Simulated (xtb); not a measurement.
C2H5O, charge +1, singlet, at a GFN2-xTB geometry, atoms displaced at random by about 0.1 Å a coordinate.

The xtb input:
```
$ xtb mol.xyz --gfn 2 --chrg 1 --opt --json

# file mol.xyz
8

O      1.31632329     0.28049922     0.04462082
C     -0.24485618     0.48333904    -0.31175223
H     -0.62140269     1.65202840    -0.12015690
C     -0.76975514    -0.71220761    -0.00900074
H     -0.30655595    -1.78013420    -0.14032974
H     -1.50573671    -0.56438037     0.75675293
H     -1.48361746    -0.63999577    -1.02349255
H      1.78780928    -0.51530955     0.26089203
```

**Question.** What does this run give for the HOMO-LUMO gap, total energy at the end of the optimisation?

**Answer.** 
```
Quantity                                          Result
-------------------------------------------  -----------
HOMO-LUMO gap                                    4.26 eV
total energy at the end of the optimisation  -10.4026 Eh
```
